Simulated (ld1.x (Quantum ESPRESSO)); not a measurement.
**Building the TM potential for silver (Ag) (PBEsol, scalar-relativistic).**

Ag, norm-conserving Troullier–Martins (Kleinman–Bylander form), made with ld1.x (Quantum ESPRESSO) 7.5 (PBEsol, scalar-relativistic). Core [Ar] 3d10, reference 4s2 4p6 4d9 5s0 5p0 (charge +2). Waves: 4p (bound): rc 1.60 bohr; 4d (bound): rc 1.20 bohr; 4s (bound): rc 0.35 bohr. Local part: the s channel. Core correction: a·sin(br)/r model core, default radius (core density twice the valence density).

All-electron outer shells of the reference configuration (PBEsol, scalar-relativistic, ld1.x):

| shell | level (eV) | outermost node (bohr) | outermost maximum (bohr) |
| --- | --- | --- | --- |
| 3d | -381.23 | – | 0.27 |
| 4s | -117.49 | 0.44 | 0.82 |
| 4p | -80.91 | 0.44 | 0.87 |
| 4d | -28.89 | 0.43 | 1.03 |
| 5s | -20.71 | 1.09 | 2.20 |
| 5p | -14.19 | 1.22 | 2.65 |

Q: Is a potential produced?

A: No. ld1.x (Quantum ESPRESSO) 7.5 stopped with "run_pseudo: Errors in PS-KS equation": the pseudo-atom solver did not find the valence states with the expected number of nodes, which is the usual sign of a ghost state. The 4s radius of 0.35 bohr lies inside the outermost node of the all-electron wave at 0.44 bohr. Before that it printed "Warning: n=1, l=0 expected 0 nodes, found 1".

Run time: the calculation behind this lasted 0.6 s of wall time on one thread (processor not recorded).
